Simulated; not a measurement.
Values are calculated unless marked as measured or tabulated.
Charge is removed step by step from the 6p (averaged over the sub-levels emptied) level of the francium ion Fr+, starting from [Rn]. Code: a radial shooting solver on a logarithmic mesh with Libxc functionals. Model: Dirac Kohn-Sham, PBE, spin-unpolarised, spherical densities, finite nucleus; Fermi nuclear charge, rms radius 5.6951 fm.

removed (e) = 0: E - E(0) (eV) 0.000; eigenvalue (eV) -17.713; E minus straight line (eV) 0.000
removed (e) = 0.1: E - E(0) (eV) 1.817; eigenvalue (eV) -18.623; E minus straight line (eV) -0.420
removed (e) = 0.2: E - E(0) (eV) 3.725; eigenvalue (eV) -19.540; E minus straight line (eV) -0.748
removed (e) = 0.3: E - E(0) (eV) 5.725; eigenvalue (eV) -20.464; E minus straight line (eV) -0.984
removed (e) = 0.4: E - E(0) (eV) 7.818; eigenvalue (eV) -21.396; E minus straight line (eV) -1.127
removed (e) = 0.5: E - E(0) (eV) 10.004; eigenvalue (eV) -22.334; E minus straight line (eV) -1.177
removed (e) = 0.6: E - E(0) (eV) 12.285; eigenvalue (eV) -23.280; E minus straight line (eV) -1.133
removed (e) = 0.7: E - E(0) (eV) 14.660; eigenvalue (eV) -24.232; E minus straight line (eV) -0.994
removed (e) = 0.8: E - E(0) (eV) 17.132; eigenvalue (eV) -25.190; E minus straight line (eV) -0.759
removed (e) = 0.9: E - E(0) (eV) 19.699; eigenvalue (eV) -26.155; E minus straight line (eV) -0.428
removed (e) = 1: E - E(0) (eV) 22.363; eigenvalue (eV) -27.127; E minus straight line (eV) 0.000

Removing the whole electron costs 22.363 eV by Delta-SCF, against 17.713 eV from minus the eigenvalue at the starting occupation. Slater's transition state (half an electron removed) gives 22.334 eV. Integrating minus the eigenvalue over the occupation (Janak's theorem) gives 22.363 eV. The mean slope of the eigenvalue, de/dn, is 9.41 eV per electron. Ionisation energy of Fr+ in the NIST Atomic Spectra Database: 22 eV (semi-empirical).

Beside tabulated values, note that spin-unpolarised runs miss the spin-polarisation part of the exchange energy of open shells.

Time and hardware: 11 timed runs behind this needed 0.18 to 0.19 s of wall time each (median 0.19 s), on one thread (processor not recorded).
